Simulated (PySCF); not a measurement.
Cartesian coordinates in Å; atom numbers follow the order of the lines, from 1:
```xyz
13

C    -1.659    0.169   -0.846
O    -0.670   -0.814   -0.691
C    -0.231   -0.978    0.613
O     0.535    0.095    1.065
Si    1.845    0.664    0.184
H    -1.310    1.164   -0.520
H    -1.915    0.216   -1.913
H    -2.571   -0.085   -0.272
H     0.359   -1.912    0.615
H    -1.084   -1.081    1.311
H     2.638    1.494    1.132
H     1.415    1.511   -0.968
H     2.665   -0.480   -0.318
```

Geometry: PBE0-D3(BJ)/def2-SVP; GIAO shifts from PySCF, gas phase, non-relativistic, averaged over equivalent atoms.

At wB97X-D/pcSseg-2 (299 basis functions, 52 s wall time on 1 thread of an Arm Neoverse V1, shared host):
```csv
atoms,δ (ppm)
C3,97.9
C1,57.1
O2,55.3
O4,49.6
Si5,-36.0
H11/H12/H13,4.81
H9/H10,4.73
H6/H7/H8,3.35
```

References, each an isolated molecule treated in the same way: 13C (184.42 ppm), 29Si (340.70 ppm), 1H (31.36 ppm) against TMS; 17O (326.83 ppm) vs H2O.

Q: Predict the values at BHandHLYP/pcSseg-2 on the same geometry.

A: 
```tsv
atoms	δ at BHandHLYP/pcSseg-2	change
C3	94.8	-3.1
C1	55.6	-1.5
O2	51.0	-4.3
O4	46.1	-3.5
Si5	-39.9	-3.9
H11/H12/H13	4.62	-0.19
H9/H10	4.62	-0.11
H6/H7/H8	3.31	-0.04
```

Shifts are taken against calculated references (same method and geometry level): 13C (184.26 ppm) and 29Si (345.75 ppm) and 1H (31.45 ppm) against TMS; 17O (326.63 ppm) against H2O.

The largest change is at O2 (ether oxygen). Cost: 299 basis functions, 38 s wall time on 1 thread of an Arm Neoverse V1, shared host.

Experimental scales use liquid or dissolved standards, which lie at an offset from isolated H2O (liquid H2O: subtract about 36 ppm).
